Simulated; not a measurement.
All-electron atom: Li III in 1s1 (the NIST ground configuration). Method: scalar-relativistic Kohn-Sham, PBE, spin-unpolarised, spherical densities, finite nucleus; Fermi nuclear charge, rms radius 2.444 fm; without spin polarisation the odd electron is poorly described; computed with a radial shooting solver on a logarithmic mesh with Libxc functionals.

Normalised radial functions P(r) = r R(r), r in bohr:

```
   r/bohr * 1s (the largest magnitude, 1.25, reaches the edge; | marks zero)
  0.02465 |         *
  0.02869 |           *
   0.0334 |             *
  0.03889 |               *
  0.04527 |                 *
   0.0527 |                   *
  0.06135 |                      *
  0.07142 |                         *
  0.08315 |                            *
   0.0968 |                                *
   0.1127 |                                   *
   0.1312 |                                       *
   0.1527 |                                          *
   0.1778 |                                              *
    0.207 |                                                 *
    0.241 |                                                   *
   0.2805 |                                                     *
   0.3266 |                                                      *
   0.3802 |                                                      *
   0.4461 |                                                    *
   0.5194 |                                                *
   0.6046 |                                            *
   0.7039 |                                      *
   0.8195 |                                *
    0.954 |                         *
    1.111 |                  *
    1.293 |            *
    1.505 |        *
    1.752 |    *
     2.04 |  *
```

1s: eigenvalue -98.921 eV, 0 radial nodes, <r> = 0.515 bohr, 90 % of the charge inside 0.921 bohr.

Time and hardware: the run behind this needed 0.01 s of wall time on one thread (processor not recorded).
